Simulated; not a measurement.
All-electron atom: Cf27+ in [Xe] 4f14 5d2.5 6d0.5 (fractional occupations, a model configuration). Calculated with a radial shooting solver on a logarithmic mesh with Libxc functionals: Dirac Kohn-Sham, revPBE, spin-unpolarised, spherical densities, finite nucleus; open shells fill j = l - 1/2 first; Fermi nuclear charge, rms radius 5.84 fm (estimated from 0.836 A^(1/3) + 0.57 fm). Some entries of the table are withheld. Estimate them.

| orbital | occ. | eigenvalue (eV) | <r> (bohr) | <1/r> (bohr^-1) |
|---|---|---|---|---|
| 1s1/2 | 2 | -135848.5 | 0.01240 | 137.8 |
| 2s1/2 | 2 | -26597.82 | 0.05116 | 35.37 |
| 2p1/2 | 2 | -25763.89 | 0.04100 | 35.41 |
| 2p3/2 | 4 | -20497.76 | 0.05208 | 24.53 |
| 3s1/2 | 2 | -7385.905 | 0.1335 | 12.78 |
| 3p1/2 | 2 | -6997.989 | 0.1249 | 12.71 |
| 3p3/2 | 4 | -5762.293 | 0.1446 | 9.820 |
| 3d3/2 | 4 | -5149.932 | 0.1242 | 9.723 |
| 3d5/2 | 6 | -4908.595 | 0.1299 | 9.182 |
| 4s1/2 | 2 | -2465.602 | 0.2874 | (1) |
| 4p1/2 | 2 | -2285.598 | 0.2844 | 5.409 |
| 4p3/2 | 4 | -1949.257 | 0.3216 | 4.423 |
| 4d3/2 | 4 | -1663.961 | 0.3150 | 4.255 |
| 4d5/2 | 6 | -1603.039 | 0.3256 | 4.065 |
| 4f5/2 | 6 | -1228.259 | 0.3072 | (2) |
| 4f7/2 | 8 | -1211.264 | 0.3121 | (3) |
| 5s1/2 | 2 | -1063.744 | 0.5636 | 2.621 |
| 5p1/2 | 2 | -986.7437 | 0.5752 | 2.533 |
| 5p3/2 | 4 | -886.8315 | 0.6348 | 2.188 |
| 5d3/2 | 2.5 | -767.8687 | 0.6630 | 2.046 |
| 5d5/2 | 0 | -750.2785 | 0.6790 | 1.983 |
| 6d3/2 | 0.5 | -457.5777 | 1.141 | 1.210 |
| 6d5/2 | 0 | -450.0089 | 1.161 | 1.182 |

Answer. 
(1) 4s1/2 <1/r> (bohr^-1): 5.512
(2) 4f5/2 <1/r> (bohr^-1): 3.835
(3) 4f7/2 <1/r> (bohr^-1): 3.765

Run time: the calculation behind this took 0.22 s on one thread of Arm Neoverse N1. The host was shared, so the time is rough.
